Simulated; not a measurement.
`O=C[SiH](O)S`, relaxed with RKS PBE-D4/def2-SVP from a rough embedded geometry. The force threshold is 0.03 eV/Å; the program also tests the step.

Total charge 0; spin multiplicity 1.

Start:

```xyz
9

O    -1.382    1.065   -1.149
C    -1.420    0.258   -0.264
Si    0.186   -0.017    0.613
O     1.399    1.035    0.296
S     1.003   -1.933    0.046
H    -2.306   -0.333    0.076
H     0.039   -0.086    2.109
H     1.144    1.622   -0.480
H     1.338   -1.612   -1.247
```

(1) How much energy does the relaxation release, and in how many steps? (Best estimate.)

(2) Which bonds change most? (Estimate.)

(3) Give the relaxed structure. (Estimate.)

Results:

(1) The program gave: 41.86 kJ/mol, in 11 steps, 1 of them rejected.

(2) The program gave: C2–Si3 from 1.850 to 1.943 Å; Si3–O4 from 1.638 to 1.671 Å; O1–C2 from 1.199 to 1.226 Å; O4–H8 from 1.005 to 0.986 Å.

(3) Computed: 
```xyz
9

O    -1.217    1.207   -1.097
C    -1.281    0.290   -0.285
Si    0.346   -0.089    0.707
O     1.290    1.199    0.217
S     1.047   -2.044    0.134
H    -2.230   -0.321   -0.192
H     0.183   -0.172    2.193
H     0.780    1.672   -0.482
H     1.081   -1.742   -1.196
```
